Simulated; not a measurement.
Consider the substitution at a C–Ge bond: `[CH3][Ge]([CH3])([Cl])[SeH]` + `[OH][Cd][Cl]` → `C[O][Cd][Cl]` + `[CH3][GeH]([Cl])[SeH]`.

Program: an electronic-structure code. Geometries: PBE0-D4/def2-TZVP. ΔE: electronic, gas phase. CCSD(T)/CBS adds triple-zeta CCSD(T) − MP2 to the extrapolated MP2 energy (def2 sets, frozen cores). Functionals use def2-TZVPP. def2 core potentials past Kr. For Cd, Ge, Se outer-core shells are correlated without core-valence functions, which leaves a few kJ/mol of doubt a bond. Scalar relativity is left out up to krypton. Each species was taken in one conformer, which may not be the lowest.

| species | CAM-B3LYP-D4 energy (Eh) |
| --- | --- |
| `[CH3][Ge]([CH3])([Cl])[SeH]` | -5019.54484 |
| `[OH][Cd][Cl]` | -703.85525 |
| `C[O][Cd][Cl]` | -743.13918 |
| `[CH3][GeH]([Cl])[SeH]` | -4980.22284 |

(1) Work out ΔE.

Largest T1 diagnostic among the species: 0.016.

Results:

(1) ΔE = (-743.13918) + (-4980.22284) − (-5019.54484) − (-703.85525) = 0.03807 Eh = +100.0 kJ/mol. CCSD(T)/CBS gives +113.2 kJ/mol.

From PBE to PBE0 (25 % exact exchange), in def2-TZVPP and without D4, ΔE moves by +3.2 kJ/mol. In def2-TZVPP, CCSD(T) changes the Hartree–Fock value by +19.8 kJ/mol (the triples alone add +1.5 kJ/mol) and MP2 changes it by +30.5 kJ/mol. Leaving LDA and LC-ωPBE aside and taking each functional with its dispersion term where it has one, the values, not all of them listed here, spread over 11.8 kJ/mol, from BLYP-D4 to PBE-QIDH.

Wall times of runs on species here (4 to 12 atoms): BLYP-D4/def2-TZVPP single point (4 runs), 1.4 to 8.5 s each on 2 to 4 threads; CCSD(T)/def2-TZVPP single point (4 runs), 17 s to 3.9 min each on 2 to 4 threads, plus one NVIDIA H100 GPU for one of the runs. The processor was Arm Neoverse V1 (where recorded). Some hosts and some GPUs were shared, so the times are rough. The program was a development build.
